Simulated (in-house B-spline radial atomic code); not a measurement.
Orbital energies and mean radii along the 2-electron series, configuration 1s2. The effective charge is n√(-2ε), a non-relativistic measure. Computed with a radial B-spline atomic code at the basis-set limit: non-relativistic Hartree-Fock, average of the configuration, point nuclei.

For ions that NIST doesn't list, the configuration is carried over from the isoelectronic series.

This level leaves out relativity, spin-orbit splitting included, which matters for heavy ions.

```csv
ion,Z,energy of 1s (Eh),mean radius of 1s (bohr),effective charge of 1s
Db103+,105,-5447.04,0.014337,104.37
Sg104+,106,-5551.92,0.014201,105.37
Bh105+,107,-5657.79,0.014068,106.37
Hs106+,108,?,?,?
Mt107+,109,-5872.54,0.013809,108.37
Ds108+,110,-5981.42,0.013683,109.37
Rg109+,111,?,?,?
Cn110+,112,-6202.17,0.013438,111.37
Fl112+,114,-6426.92,0.013201,113.37
Mc113+,115,-6540.79,0.013086,114.37
Lv114+,116,?,?,?
Ts115+,117,-6771.54,0.012862,116.37
Og116+,118,-6888.42,0.012752,117.37
```

Q: Fill in the row of Hs106+.

A: energy of 1s (Eh): -5764.67; mean radius of 1s (bohr): 0.013937; effective charge of 1s: 107.37.

Q: Fill in the row of Rg109+.

A: energy of 1s (Eh): -6091.29; mean radius of 1s (bohr): 0.013559; effective charge of 1s: 110.37.

Q: Fill in the row of Lv114+.

A: energy of 1s (Eh): -6655.67; mean radius of 1s (bohr): 0.012973; effective charge of 1s: 115.37.

Q: How does the screening of 1s change?

A: Z less the effective charge goes from 0.63 at Z = 105 to 0.63 at Z = 118.

Time and hardware: 13 timed runs behind this took 0.01 to 0.04 s of wall time each (median 0.02 s), on one thread (processor not recorded).
